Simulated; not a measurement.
Consider the formal exchange of groups at a Te–C bond: `CC(F)[TeH]` + `C[SiH](O)F` → `C[Si](O)(F)[TeH]` + `CCF`.

Calculated with an electronic-structure code (gas phase, PBE0-D4/def2-TZVP geometries, no zero-point term in ΔE). CCSD(T)/CBS is the MP2 limit (def2-TZVPP, def2-QZVPP) plus CCSD(T) − MP2 in def2-TZVPP, frozen cores. Functionals use def2-TZVPP. B3LYP here is the variant with VWN-RPA as its local correlation; programs differ in this. Elements past krypton have def2 core potentials. For Te outer-core shells are correlated without core-valence functions, which leaves a few kJ/mol of doubt a bond. Each species was taken in one conformer, which may not be the lowest.

Q: Is it downhill or uphill in electronic energy at CCSD(T)/CBS, and by how much? (An estimate is asked.)

A: the program gave: Downhill: ΔE = -106.7 kJ/mol.

Q: What do these levels give: B3LYP-D4, ωB97X-V, B2PLYP, PBE, r2SCAN, PBE0, B3LYP, HF/def2-TZVPP, SCS-MP2/def2-TZVPP, CCSD/def2-TZVPP, HF/def2-QZVPP, MP2/CBS(def2)? (Estimate.)

A: the program gave: B3LYP-D4 -107.4, ωB97X-V -109.0, B2PLYP -106.1, PBE -108.1, r2SCAN -110.6, PBE0 -113.6, B3LYP -105.0, HF/def2-TZVPP -113.5, SCS-MP2/def2-TZVPP -103.7, CCSD/def2-TZVPP -105.6, HF/def2-QZVPP -113.0, MP2/CBS(def2) -111.0 kJ/mol.

Largest T1 diagnostic among the species: 0.011.

From PBE to PBE0 (25 % exact exchange), in def2-TZVPP and without D4, ΔE moves by −5.5 kJ/mol. In def2-TZVPP, CCSD(T) changes the Hartree–Fock value by +9.6 kJ/mol (the triples alone add +1.7 kJ/mol) and MP2 changes it by +5.3 kJ/mol.

Wall times of runs on species here (8 to 10 atoms): PBE0-D4/def2-TZVPP single point (4 runs), 1.6 to 2.5 s each; wB97X-V/def2-TZVPP single point (4 runs), 4.9 to 6.5 s each; PBE0-D4/def2-TZVP relaxation (4 runs), 9.5 to 35 s each; PBE0-D4/def2-TZVP vibrational analysis (3 runs), 30 s to 2.1 min each. They ran on 2 to 4 threads of AMD EPYC 9R14 or virtual AMD Turin (where recorded). Some hosts were shared, and the program was a development build.
